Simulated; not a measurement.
`O[SiH]([SiH3])[SeH]` + `CC=N` → `CC(=N)[SeH]` + `O[SiH2][SiH3]`  (formal exchange of groups at the Se–Si bond)

Computed with an electronic-structure code on PBE0-D4/def2-TZVP structures; ΔE is electronic, products minus reactants. CCSD(T)/CBS adds triple-zeta CCSD(T) − MP2 to the extrapolated MP2 energy (def2 sets, frozen cores). Functionals use def2-TZVPP. For Se outer-core shells are correlated without core-valence functions, which leaves a few kJ/mol of doubt a bond. Scalar relativity is left out up to krypton. Each species was taken in one conformer, which may not be the lowest.

`O[SiH]([SiH3])[SeH]`:

```xyz
10

O    -1.582    0.923    1.119
Si   -0.026    0.781    0.596
Si    0.152   -0.309   -1.468
Se    1.332   -0.344    2.053
H    -2.024    0.126    1.419
H     0.496    2.168    0.574
H    -0.192   -1.746   -1.272
H     1.550   -0.218   -1.966
H    -0.771    0.265   -2.483
H     1.066   -1.646    1.427
```

`CC=N`:

Cartesian coordinates in Å:
```
C -0.612 -0.545 -0.026
C 0.633 0.229 -0.312
N 1.084 1.230 0.312
H -0.370 -1.596 0.163
H -1.146 -0.144 0.837
H -1.276 -0.528 -0.895
H 1.219 -0.122 -1.168
H 0.468 1.476 1.090
```

`CC(=N)[SeH]`:

Z-matrix (Å, degrees):
```
C
C 1 1.493
H 1 1.092 2 110.5
H 1 1.092 2 110.6 3 -119.1
H 1 1.090 2 108.9 3 120.4
N 2 1.258 1 121.6 3 -120.4
Se 2 1.939 1 116.1 3 59.5
H 6 1.018 2 113.9 1 -180.0
H 7 1.467 2 96.2 1 0.3
```

`O[SiH2][SiH3]`:

Cartesian coordinates in Å:
```
O -1.247 -1.077 1.255
Si -0.938 0.256 0.327
Si 1.237 0.247 -0.557
H -1.164 -1.936 0.838
H -1.907 0.368 -0.803
H -1.130 1.419 1.229
H 1.440 1.440 -1.424
H 1.447 -0.974 -1.386
H 2.262 0.257 0.521
```

```
              species  r2SCAN energy (Eh)
`O[SiH]([SiH3])[SeH]`         -3059.39352
               `CC=N`          -133.92203
        `CC(=N)[SeH]`         -2535.47547
      `O[SiH2][SiH3]`          -657.80614
```

(1) Work out ΔE.

Largest T1 diagnostic among the species: 0.012.

Results:

(1) ΔE = (-2535.47547) + (-657.80614) − (-3059.39352) − (-133.92203) = 0.03394 Eh = +89.1 kJ/mol. CCSD(T)/CBS gives +96.9 kJ/mol.

In def2-TZVPP, CCSD(T) changes the Hartree–Fock value by −9.8 kJ/mol (the triples alone add −2.5 kJ/mol) and MP2 changes it by −10.3 kJ/mol. From PBE to PBE0 (25 % exact exchange), in def2-TZVPP and without D4, ΔE moves by +7.0 kJ/mol.

Wall times of runs on species here (8 to 10 atoms): PBE0-D4/def2-TZVPP single point (4 runs), 1.1 to 4 s each on 2 to 4 threads; PBE0-D4/def2-TZVP relaxation (4 runs), 16 to 45 s each on 2 to 4 threads; CCSD(T)/def2-TZVPP single point (4 runs), 2.4 s to 3.1 min each on 2 to 4 threads, plus one NVIDIA H100 GPU for one of the runs; PBE0-D4/def2-TZVP vibrational analysis (3 runs), 29 to 84 s each on 2 to 4 threads. They ran on various AMD EPYC and Arm Neoverse processors (where recorded). Some hosts and some GPUs were shared, and the program was a development build.
